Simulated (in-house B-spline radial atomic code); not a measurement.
RPA and G0W0 for Ac II (Ac+), [Rn] 7s2, as one setting changes: the share of exact exchange in the PBE hybrid start. A dash marks a level of low quasi-particle weight. Computed with an all-electron radial atomic-structure program (B-spline basis): all electrons, scalar-relativistic (spin-free one-electron X2C), finite nucleus, each spin shell either full or empty, empty states to l = 9 with an (l + 1/2)⁻⁴ tail; G0W0 by contour deformation at full frequency.

Without the two-electron picture change, the correlation of inner shells comes somewhat too large for so heavy an element.

```csv
share of exact exchange in the PBE hybrid start,mean-field level (eV),G0W0 level (eV),RPA correlation (Eh)
0,-9.237,7s -11.994,-7.9496
0.1,-9.462,7s -11.992,-7.8885
0.2,-9.685,7s -11.980,-7.8314
0.3,-9.906,7s -11.964,-7.7769
0.4,-10.126,7s -11.945,-7.7245
0.5,?,?,?
0.6,-10.561,7s -11.905,-7.6247
0.7,-10.776,7s -11.885,-7.5769
0.8,-10.990,7s -11.865,-7.5304
0.9,?,?,?
1,-11.412,7s -11.826,-7.4407
```

Question: What belongs in the row for 0.9?

Answer: mean-field level (eV): -11.202; G0W0 level (eV): 7s -11.845; RPA correlation (Eh): -7.485.

Question: What belongs in the row for 0.5?

Answer: mean-field level (eV): -10.344; G0W0 level (eV): 7s -11.925; RPA correlation (Eh): -7.6739.

Cost: 9 timed runs behind this needed 26 to 30 s of wall time each (median 27 s), on one thread (processor not recorded).
